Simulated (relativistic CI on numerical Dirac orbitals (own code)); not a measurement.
## Line list: Electric-dipole lines, Lr78+

Calculated at this level of theory: Dirac-Coulomb-Breit CI, orbitals from a KLI potential per configuration, QED by a radiative potential, unscaled Slater integrals (own radial code, finite nucleus).

CI space (outside the closed core [Ne]): 3s²3p⁶3d⁷, 3s²3p⁵3d⁸, 3s²3p⁴3d⁹, 3s3p⁶3d⁸, 3p⁶3d⁹, 3s3p⁵3d⁹, 3s²3p⁶3d⁶4s, 3s²3p⁶3d⁶4p, 3s²3p⁴3d⁸4s, 3s²3p⁶3d⁶4d, 3s²3p⁵3d⁷4s, 3s²3p⁶3d⁶4f, 3s²3p⁴3d⁸4p, 3s²3p⁶3d⁵4s², 3s²3p⁴3d⁸4d, 3s²3p⁵3d⁷4p, 3s3p⁵3d⁸4s, 3s²3p⁶3d⁵4s4p, 3s²3p⁵3d⁷4d, 3s3p⁵3d⁸4p, 3s²3p⁶3d⁵4s4d, 3s²3p⁶3d⁶5s, 3s²3p⁵3d⁷4f, 3s3p⁶3d⁷4s, 3s²3p⁵3d⁶4s², 3s²3p⁶3d⁶5p, 3s3p⁵3d⁸4d, 3s²3p⁶3d⁶5d, 3p⁶3d⁸4s, 3s²3p⁶3d⁶5f, 3s3p⁶3d⁷4p, 3p⁶3d⁸4p, 3s3p⁶3d⁶4s², 3s²3p⁵3d⁷5s. Levels of other configurations are missing.

```tsv
λ vac (Å)	Lower	Upper	A (s⁻¹)	log gf	S velocity/length
2.7291	3s²3p⁶3d⁷ ⁴F9/2 [1]	3s²3p⁵3d⁷4s ⁴F°9/2 [249]	4.35e+13	-0.31	0.97
2.7604	3s²3p⁶3d⁷ ⁴F9/2 [1]	3s²3p⁵3d⁷4s ²G°9/2 [234]	7.71e+13	-0.06	0.98
2.7615	3s²3p⁶3d⁷ ⁴P5/2 [8]	3s²3p⁵3d⁷4s ⁴D°7/2 [376]	9.13e+13	-0.08	0.98
2.7622	3s²3p⁶3d⁷ ²H11/2 [7]	3s²3p⁵3d⁷4s ²I°13/2 [375]	1.18e+14	0.28	0.98
2.7633	3s²3p⁶3d⁷ ⁴F9/2 [1]	3s²3p⁵3d⁷4s ⁴G°11/2 [229]	3.48e+13	-0.32	0.98
2.7649	3s²3p⁶3d⁷ ²D5/2 [3]	3s²3p⁵3d⁷4s ²F°7/2 [245]	1.13e+14	0.01	0.98
2.7660	3s²3p⁶3d⁷ ⁴F7/2 [4]	3s²3p⁵3d⁷4s ⁴G°9/2 [339]	8.07e+13	-0.03	0.98
2.7665	3s²3p⁶3d⁷ ⁴F9/2 [5]	3s²3p⁶3d⁶4p ²H°11/2 [346]	4.39e+13	-0.22	0.98
2.7679	3s²3p⁶3d⁷ ⁴F9/2 [5]	3s²3p⁵3d⁷4s ⁴G°11/2 [343]	6.22e+13	-0.07	0.98
2.7696	3s²3p⁶3d⁷ ⁴F9/2 [1]	3s²3p⁵3d⁷4s ⁴G°11/2 [223]	1.13e+14	0.19	0.98
2.7715	3s²3p⁶3d⁷ ²P3/2 [2]	3s²3p⁵3d⁷4s ²D°5/2 [238]	8.92e+13	-0.21	0.98
2.7813	3s²3p⁶3d⁷ ⁴F9/2 [1]	3s²3p⁶3d⁶4p ⁴D°7/2 [210]	4.30e+13	-0.40	1.00
2.7874	3s²3p⁶3d⁷ ⁴F9/2 [1]	3s²3p⁶3d⁶4p ²F°7/2 [207]	5.59e+13	-0.28	1.01
2.7904	3s²3p⁶3d⁷ ⁴F9/2 [1]	3s²3p⁶3d⁶4p ⁴F°9/2 [204]	5.94e+13	-0.16	1.00
2.7939	3s²3p⁶3d⁷ ²H11/2 [7]	3s²3p⁶3d⁶4p ²H°11/2 [320]	8.59e+13	0.08	0.99
2.9887	3s²3p⁶3d⁷ ⁴F7/2 [4]	3s²3p⁶3d⁶4p ⁴G°9/2 [222]	4.19e+13	-0.25	0.98
2.9939	3s²3p⁶3d⁷ ⁴F9/2 [1]	3s²3p⁶3d⁶4p ²H°11/2 [157]	5.45e+13	-0.06	0.98
2.9950	3s²3p⁶3d⁷ ⁴F9/2 [1]	3s²3p⁶3d⁶4p ⁴F°9/2 [156]	4.69e+13	-0.20	0.98
2.9998	3s²3p⁶3d⁷ ²H11/2 [7]	3s²3p⁶3d⁶4p ²H°11/2 [224]	5.93e+13	-0.02	0.98
3.0005	3s²3p⁶3d⁷ ⁴F9/2 [1]	3s²3p⁶3d⁶4p ⁴D°7/2 [151]	4.03e+13	-0.36	0.99
5.3151	3s²3p⁶3d⁷ ²H9/2 [15]	3s²3p⁵3d⁸ ²F°7/2 [71]	6.00e+13	0.31	0.99
5.3429	3s²3p⁶3d⁷ ²G7/2 [16]	3s²3p⁵3d⁸ ²D°5/2 [70]	5.32e+13	0.14	0.99
5.3525	3s²3p⁵3d⁸ ²G°9/2 [40]	3s²3p⁴3d⁹ ²F7/2 [94]	7.37e+13	0.40	0.88
5.3530	3s²3p⁶3d⁷ ⁴F9/2 [5]	3s²3p⁵3d⁸ ²G°9/2 [61]	2.69e+13	0.06	1.00
5.3655	3s²3p⁶3d⁷ ⁴F7/2 [4]	3s²3p⁵3d⁸ ⁴D°7/2 [60]	2.52e+13	-0.06	1.00
5.3737	3s²3p⁵3d⁸ ²H°11/2 [34]	3s²3p⁴3d⁹ ²G9/2 [90]	8.66e+13	0.57	0.88
5.3804	3s²3p⁶3d⁷ ²H11/2 [7]	3s²3p⁵3d⁸ ²G°9/2 [61]	6.15e+13	0.43	0.99
5.3838	3s²3p⁶3d⁷ ⁴F9/2 [5]	3s²3p⁵3d⁸ ⁴D°7/2 [60]	2.50e+13	-0.06	0.99
5.3853	3s²3p⁶3d⁷ ²F7/2 [10]	3s²3p⁵3d⁸ ²F°5/2 [63]	4.98e+13	0.11	0.99
5.4132	3s²3p⁶3d⁷ ⁴P5/2 [8]	3s²3p⁵3d⁸ ⁴D°7/2 [60]	3.06e+13	0.03	1.01
5.4235	3s²3p⁶3d⁷ ²H9/2 [15]	3s²3p⁵3d⁸ ²H°9/2 [69]	3.59e+13	0.20	1.00
5.6939	3s²3p⁴3d⁹ ⁴F9/2 [50]	3s3p⁵3d⁹ ²F°7/2 [123]	7.57e+13	0.47	0.96
5.7328	3s²3p⁵3d⁸ ²F°7/2 [21]	3s3p⁶3d⁸ ²D5/2 [74]	4.95e+13	0.17	0.90
5.7369	3s²3p⁵3d⁸ ⁴G°11/2 [19]	3s3p⁶3d⁸ ⁴F9/2 [73]	6.34e+13	0.50	0.89
5.7513	3s²3p⁵3d⁸ ⁴G°9/2 [29]	3s3p⁶3d⁸ ⁴F7/2 [81]	5.38e+13	0.33	0.89
5.8133	3s²3p⁵3d⁸ ⁴F°9/2 [22]	3s3p⁶3d⁸ ⁴F9/2 [73]	2.84e+13	0.16	0.91
13.270	3s²3p⁶3d⁷ ⁴F9/2 [1]	3s²3p⁵3d⁸ ²F°7/2 [24]	8.53e+12	0.26	0.97
13.367	3s²3p⁶3d⁷ ⁴F7/2 [4]	3s²3p⁵3d⁸ ²D°5/2 [37]	4.21e+12	-0.17	0.97
13.423	3s²3p⁶3d⁷ ⁴F9/2 [5]	3s²3p⁵3d⁸ ²G°7/2 [38]	6.85e+12	0.17	0.96
13.490	3s²3p⁶3d⁷ ²D5/2 [3]	3s²3p⁵3d⁸ ²P°3/2 [27]	6.33e+12	-0.16	0.98
13.526	3s²3p⁶3d⁷ ²H11/2 [7]	3s²3p⁵3d⁸ ²G°9/2 [40]	6.84e+12	0.27	0.95
13.546	3s²3p⁶3d⁷ ⁴P5/2 [8]	3s²3p⁵3d⁸ ⁴S°3/2 [39]	6.85e+12	-0.12	0.99
13.582	3s²3p⁵3d⁸ ²F°7/2 [24]	3s²3p⁴3d⁹ ²D5/2 [54]	1.08e+13	0.25	0.77
13.711	3s²3p⁶3d⁷ ²D5/2 [3]	3s²3p⁵3d⁸ ²D°5/2 [26]	4.36e+12	-0.13	1.00
13.886	3s²3p⁶3d⁷ ⁴F9/2 [1]	3s²3p⁵3d⁸ ⁴F°9/2 [22]	4.29e+12	0.09	0.98
```

Terms are leading LS components. Brackets give the number of a level in order of energy, since labels repeat. The list gives strong lines, with weight on those to low levels, among the lowest 400 of 9870 levels, so that lines to higher ones, which can be the strongest, are missing. Levels whose partners in the same complex of configurations lie outside the list can be far off, and so can their lines. Rates are taken at the computed energies, electric ones in the length gauge. A velocity-to-length ratio far from 1 marks an uncertain rate.

At this charge energies of transitions that change n are usually good to better than 1 %, and those within a shell (Δn = 0) to a few per cent.

LS names give the leading component of a level, which can be under half, so a name can repeat, a term be missing and a line seem to break the LS rules.

Time and hardware: the calculation behind this took 9.8 s of wall time on one thread (processor not recorded).
